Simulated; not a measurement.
Cost and result up the ladder for CoF(CO)4 (CoC4O4F) (10 atoms). Charge 0, multiplicity 1. Geometry: r2SCAN-D4/def2-SVP.

```xyz
10

Co    0.058    0.001    0.042
F     1.566    0.033    1.129
C    -1.369   -0.028   -0.986
O    -2.297   -0.048   -1.655
C     0.758    1.547   -0.620
O     1.312    2.495   -0.934
C    -0.832    0.052    1.630
O    -1.250    0.086    2.692
C     0.752   -1.585   -0.522
O     1.303   -2.553   -0.776
```

The program on 4 threads of Arm Neoverse V2 on a shared host. Times are rough, and most runs start from the orbitals of an earlier one. CAM-B3LYP-D4/def2-TZVP serves as the yardstick here, not as an exact answer. Differences are given only for rows in sets of like size (and for xTB, whose basis is part of the method), since another set adds its own error. Binding counts from free atoms at the same level (Co quartet, F doublet, C triplet, O triplet; other spins of the atoms weren't run), without zero-point energy or a counterpoise term.

B3LYP takes the VWN-RPA correlation. Correlated methods freeze 14 core orbitals; core or outer-core shells of Co are correlated, in sets that lack core-valence functions.

Run but left out: HF/STO-3G (restricted singlet, unstable in another Hartree–Fock run and untested here); MP2/def2-TZVP, CCSD(T)/def2-SVP (restricted singlet, unstable towards broken spin symmetry).

Correlated methods converge slowly with the basis.

```
                            level  functions  wall time  binding energy per atom (eV)  difference from CAM-B3LYP-D4/def2-TZVP (eV)                         remarks
                  PBE-D4/def2-SVP        157      1.6 s                          5.94                                            –                               –
                 PBE0-D4/def2-SVP        157      2.5 s                          5.38                                            –                               –
                 PBE-D4/def2-TZVP        324      3.6 s                          5.79                                         0.50                               –
               B3LYP-D4/def2-TZVP        324      7.5 s                          5.27                                        -0.01                               –
                PBE0-D4/def2-TZVP        324        8 s                          5.29                                         0.01                               –
r2SCAN-D4/def2-TZVP (with forces)        324        8 s                          5.47                                         0.18                               –
           CAM-B3LYP-D4/def2-TZVP        324        9 s                          5.28                                         0.00                               –
                RPA@PBE/def2-TZVP        324       14 s                          4.90                                        -0.38  test for broken spin undecided
```
